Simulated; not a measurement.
Isolated molecules relaxed with PBE0-D4/def2-TZVP; ΔE leaves out vibrations. CCSD(T)/CBS adds triple-zeta CCSD(T) − MP2 to the extrapolated MP2 energy (def2 sets, frozen cores). This one scheme is used for every species, atoms too. Open shells (•) are unrestricted, without spin–orbit coupling. Spin–orbit coupling would lower the free atoms: a little for C, Cl, O, Si. One conformer a species, not always the lowest.

`O[SiH](O)C[SiH](O)Cl` → C• + Cl• + 7 H• + 3 O• + 2 Si•  (atomization)

```
             level  ΔE (kJ/mol)
SCS-MP2/def2-TZVPP       5338.6
SCS-MP2/def2-QZVPP       5447.9
```

What does CCSD(T)/CBS give? (An estimate is asked.)

The program gave: +5423.9 kJ/mol. The listed levels differ from it by -85.3, 24.0 kJ/mol.

Largest T1 diagnostic among the species: 0.012.

From PBE to PBE0 (25 % exact exchange), in def2-TZVPP and without D4, ΔE moves by −86.9 kJ/mol: exact exchange takes away binding that semilocal exchange gives to molecules. The D4 term adds +67.8 kJ/mol with B3LYP and +36.1 kJ/mol with PBE0; it sums over pairs of atoms, weighted by their polarisabilities, and B3LYP, whose exchange is more repulsive, gets the larger term. In def2-TZVPP, CCSD(T) changes the Hartree–Fock value by +1349.5 kJ/mol (the triples alone add +82.0 kJ/mol) and MP2 changes it by +1482.4 kJ/mol; breaking electron pairs costs correlation energy, which Hartree–Fock lacks.

B3LYP here is the variant with VWN-RPA as its local correlation; programs differ in this.

For atomizations the MP2-based limit and the directly extrapolated one differ by several kJ/mol either way, and by 10 to 25 for some Ge, Se and Sn compounds, so smaller differences from it don't rank the levels.

Wall-clock times of runs on species here (14 atoms): PBE0-D4/def2-TZVPP single point, 9.5 s; MP2/def2-QZVPP single point, 15 s; CCSD(T)/def2-TZVPP single point, 38 s; PBE0-D4/def2-TZVP relaxation, 84 s. They ran on one NVIDIA H100 GPU, with 2 threads of AMD EPYC 7R13. The hosts and some GPUs were shared, and the program was a development build.
